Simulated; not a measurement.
Consider the substitution at a C–Si bond: `C[SiH]1C[SiH2]C1` + `[F][AlH][SH]` → `C[S][AlH][F]` + `C1[SiH2]C[SiH2]1`.

Isolated molecules relaxed with PBE0-D4/def2-TZVP; ΔE leaves out vibrations. CBS: MP2 limit from def2 TZ/QZ plus the TZ coupled-cluster correction, frozen cores. This one scheme is used for every species. DFT in def2-TZVPP. Each species was taken in one conformer, which may not be the lowest.

Q: Is it downhill or uphill in electronic energy at CCSD(T)/CBS, and by how much? (An estimate is asked.)

A: The calculation gave: Uphill: ΔE = +16.0 kcal/mol.

Q: What do these levels give: PBE-D4, r2SCAN-D4, PBE0-D4, ωB97X-V, ωB97M-V, r2SCAN, HF/def2-TZVPP, CCSD/def2-TZVPP, MP2/def2-QZVPP, SCS-MP2/def2-QZVPP, HF/CBS(def2), CCSD/CBS(def2)? (An estimate is asked.)

A: the program gave: PBE-D4 15.1, r2SCAN-D4 16.3, PBE0-D4 15.7, ωB97X-V 15.6, ωB97M-V 16.3, r2SCAN 16.2, HF/def2-TZVPP 15.2, CCSD/def2-TZVPP 16.5, MP2/def2-QZVPP 16.4, SCS-MP2/def2-QZVPP 15.6, HF/CBS(def2) 15.2, CCSD/CBS(def2) 16.1 kcal/mol.

Largest T1 diagnostic among the species: 0.012.

In def2-TZVPP, CCSD(T) changes the Hartree–Fock value by +1.2 kcal/mol (the triples alone add −0.1 kcal/mol) and MP2 changes it by +1.5 kcal/mol.

Wall-clock times of runs on species here (5 to 15 atoms): PBE-D4/def2-TZVPP single point (4 runs), 0.95 to 3.1 s each on 2 to 4 threads; CCSD(T)/def2-QZVPP single point (2 runs), 6.5 s to 4.3 min each on 2 threads, plus one NVIDIA H100 GPU for one of the runs. The processor was AMD EPYC 7B13 (where recorded). Some hosts and some GPUs were shared with other jobs. The program was a development build.
